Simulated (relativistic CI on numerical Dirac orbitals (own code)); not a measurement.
Method of calculation: Dirac-Coulomb-Breit CI, KLI orbitals optimised for each configuration, model QED (radiative potential, 1s self-energy scaled to tabulated hydrogen-like ionisation energies), unscaled Slater integrals (own radial code, finite nucleus).

CI space (outside the closed core [Ar]): 3d¹⁰4s, 3d¹⁰4p, 3d¹⁰4d, 3d¹⁰4f, 3d¹⁰5s, 3d¹⁰5p, 3d¹⁰5d, 3d¹⁰5f, 3d¹⁰5g, 3d⁹4p², 3d⁹4s², 3d¹⁰6s, 3d⁸4s4p², 3d¹⁰6p, 3d⁹4p4d, 3d¹⁰6d, 3d¹⁰6f, 3d⁹4p4f, 3d⁹4s4p, 3d⁸4s4d², 3d⁹4d², 3d¹⁰7s, 3d⁹4d4f, 3d⁸4s4f², 3d⁹4s4d, 3d⁹4f², 3d¹⁰8s, 3d⁹4s4f, 3d⁸4s²4p, 3d⁹4s5s, 3d⁸4s²4d, 3d⁹4s5p, 3d⁸4s²4f, 3d⁹4s5d, 3d⁸4s4p4d, 3d⁹4s5f. Levels of other configurations are missing.

At this charge energies of transitions that change n are usually good to better than 1 %, and those within a shell (Δn = 0) to a few per cent.

Outline of the computed level scheme of Pa LXIII. Lowest level of each configuration: 3d¹⁰4s ²S1/2 at 0.00 eV; 3d¹⁰4p ²P°1/2 at 145.46 eV; 3d¹⁰4d ²D3/2 at 658.67 eV; 3d¹⁰4f ²F°5/2 at 940.37 eV; 3d¹⁰5s ²S1/2 at 1771.66 eV; 3d¹⁰5p ²P°1/2 at 1842.04 eV; 3d¹⁰5d ²D3/2 at 2087.58 eV; 3d¹⁰5f ²F°5/2 at 2216.41 eV; 3d¹⁰5g ²G7/2 at 2280.10 eV.

Some strong electric-dipole decays among the lowest 16 levels: 3d¹⁰5g ²G9/2 → 3d¹⁰4f ²F°7/2 (7.3e+13 s⁻¹); 3d¹⁰5g ²G7/2 → 3d¹⁰4f ²F°5/2 (7.1e+13 s⁻¹); 3d¹⁰5f ²F°7/2 → 3d¹⁰4d ²D5/2 (4.2e+13 s⁻¹); 3d¹⁰5f ²F°5/2 → 3d¹⁰4d ²D3/2 (3.8e+13 s⁻¹); 3d¹⁰5s ²S1/2 → 3d¹⁰4p ²P°3/2 (2.6e+13 s⁻¹); 3d¹⁰5d ²D5/2 → 3d¹⁰4p ²P°3/2 (2.1e+13 s⁻¹); 3d¹⁰5p ²P°1/2 → 3d¹⁰4s ²S1/2 (1.7e+13 s⁻¹); 3d¹⁰5p ²P°1/2 → 3d¹⁰4d ²D3/2 (1.4e+13 s⁻¹).

LS names give the leading component of a level, which can be under half, so a name can repeat, a term be missing and a line seem to break the LS rules.

Time and hardware: the run behind this needed 4.6 s on one thread (processor not recorded).
